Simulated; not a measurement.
Results at the PBE0-D4/def2-TZVP geometry: size of the dipole moment (ωB97M-V/def2-TZVPP) 1.70 D; LUMO energy (PBE0/def2-TZVPP) -1.37 eV; HOMO–LUMO gap (PBE0/def2-TZVPP) 5.25 eV.

Each molecule was computed in one conformer, which needn't be the lowest.

(1) Which molecule gave them?
A. `[CH3][Al]([CH3])[CH2]S`
B. `F[SiH2]C1[SiH2][SiH2]1`
C. `OB1C=C1[SiH3]`
D. `[NH2][GeH2][CH2]Cl`

## Answers

(1) B. The others give `OB1C=C1[SiH3]`: 1.03, -0.79, 6.56; `[NH2][GeH2][CH2]Cl`: 1.57, 0.38, 7.69; `[CH3][Al]([CH3])[CH2]S`: 0.98, -0.07, 6.75.

Wall times of runs on species here: PBE0-D4/def2-TZVP vibrational analysis (3 runs), 2.8 to 3.8 min each. They ran on 2 to 4 threads of AMD EPYC 7B13 or Arm Neoverse V2. Shared hosts; development build.
